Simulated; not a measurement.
def2 core potentials replace the inner electrons of Sn. The geometry is a symmetric top (two equal second moments of its nuclear charge) and had no frequency check at the DFT level, so a distortion to lower symmetry isn't ruled out.

Species: CCl3F3Sn, SMILES `[Sn]([C](F)(F)F)([Cl])([Cl])[Cl]` with one electron added (charge -1, multiplicity 2), formula CCl3F3Sn.

Q: How many basis functions does frozen-core CCSD(T)/def2-TZVPP // PBE0-D3(BJ)/def2-SVP run with an electronic-structure code use, how many core orbitals are frozen, and how many electrons are correlated?

A: 300 basis functions and 23 frozen orbitals, which leaves 61 correlated electrons (filled d shells below the valence shell are correlated). Core time is of the order of hours.
